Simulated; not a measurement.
Task: All-electron atom: Mc in [Rn] 5f14 6d10 7s2 7p3 (a chosen configuration; the ground configuration is not known). Method: scalar-relativistic Kohn-Sham, RPBE, spin-unpolarised, spherical densities, finite nucleus; Fermi nuclear charge, rms radius 6.1 fm (estimated from 0.836 A^(1/3) + 0.57 fm); computed with a radial shooting solver on a logarithmic mesh with Libxc functionals. Some entries of the table are withheld. Estimate them.

| orbital | occ. | eigenvalue (Ry) | r(max) (bohr) | <1/r> (bohr^-1) |
|---|---|---|---|---|
| 1s | 2 | -15203.86 | 0.004876 | 201.3 |
| 2s | 2 | -3138.136 | 0.03246 | 47.48 |
| 2p | 6 | -2309.208 | 0.03070 | 32.56 |
| 3s | 2 | -847.0240 | 0.09458 | 16.76 |
| 3p | 6 | -626.7766 | 0.1042 | (1) |
| 3d | 10 | -500.6471 | (2) | 11.41 |
| 4s | 2 | -245.6103 | 0.2100 | 7.304 |
| 4p | 6 | -174.4487 | 0.2376 | 5.822 |
| 4d | 10 | -126.5230 | 0.2407 | 5.189 |
| 4f | 14 | -83.05888 | 0.2023 | 4.818 |
| 5s | 2 | -65.71594 | 0.4171 | 3.469 |
| 5p | 6 | -41.88235 | 0.4819 | 2.796 |
| 5d | 10 | -24.24155 | 0.5290 | 2.393 |
| 6s | 2 | -12.96352 | 0.8169 | 1.605 |
| 5f | 14 | -8.22794 | 0.5767 | 1.973 |
| 6p | 6 | -6.30966 | 0.9943 | 1.229 |
| 6d | 10 | -1.59676 | 1.252 | 0.8816 |
| 7s | 2 | -1.35372 | 1.806 | 0.6270 |
| 7p | 3 | -0.30475 | 2.646 | 0.3829 |

Result: 
(1) 3p <1/r> (bohr^-1): 12.76
(2) 3d r(max) (bohr): 0.08664

Timing: the calculation behind this needed 0.28 s (wall time) on one thread (processor not recorded).
